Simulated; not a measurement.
Question: Db, 105 electrons, occupied as [Rn] 5f14 6d3 7s2 (the NIST ground configuration). Method: scalar-relativistic Kohn-Sham, PBE, spin-polarised, spherical densities, point nucleus; open shells are filled with parallel spins first (spin-orbit coupling, left out, can overturn this in heavy ions); computed with a radial shooting solver on a logarithmic mesh with Libxc functionals. Some entries of the table are withheld. Estimate them.

| orbital | occ. | eigenvalue (eV) | <r> (bohr) |
|---|---|---|---|
| 1s down | 1 | -162376.7 | 0.01100 |
| 1s up | 1 | -162376.7 | 0.01100 |
| 2s up | 1 | -32046.79 | 0.04617 |
| 2s down | 1 | -32046.75 | 0.04617 |
| 2p up | 3 | -24998.55 | 0.04521 |
| 2p down | 3 | -24998.51 | 0.04521 |
| 3s up | 1 | -8420.107 | 0.1199 |
| 3s down | 1 | -8420.099 | 0.1199 |
| 3p up | 3 | -6522.521 | 0.1279 |
| 3p down | 3 | -6522.512 | 0.1279 |
| 3d up | 5 | -5232.164 | 0.1173 |
| 3d down | 5 | -5232.138 | 0.1173 |
| 4s up | 1 | -2308.877 | 0.2566 |
| 4s down | 1 | -2308.844 | 0.2566 |
| 4p up | 3 | -1694.255 | 0.2835 |
| 4p down | 3 | -1694.226 | 0.2835 |
| 4d up | 5 | -1202.431 | 0.2927 |
| 4d down | 5 | -1202.395 | 0.2927 |
| 4f up | 7 | -721.4982 | 0.2806 |
| 4f down | 7 | -721.4658 | 0.2806 |
| 5s up | 1 | -553.3980 | 0.5143 |
| 5s down | 1 | -553.3171 | 0.5143 |
| 5p up | 3 | -353.6642 | 0.5895 |
| 5p down | 3 | -353.6002 | 0.5895 |
| 5d up | 5 | -180.9084 | 0.6748 |
| 5d down | 5 | -180.8490 | 0.6746 |
| 6s up | 1 | -84.3477 | 1.109 |
| 6s down | 1 | -83.8568 | 1.105 |
| 6p up | 3 | -37.1198 | 1.420 |
| 6p down | 3 | -36.0580 | 1.409 |
| 5f up | 7 | -23.2985 | (1) |
| 5f down | 7 | -23.0353 | (2) |
| 7s up | 1 | -6.9128 | 3.073 |
| 7s down | 1 | -5.5188 | 3.193 |
| 6d up | 3 | -3.4322 | 2.522 |
| 6d down | 0 | -1.9328 | 2.674 |
| 7p up | 0 | -1.4031 | 5.090 |

Answer: 
(1) 5f up <r> (bohr): 0.9026
(2) 5f down <r> (bohr): 0.8964

Run time: the calculation behind this took 0.5 s (wall time) on one thread (processor not recorded).
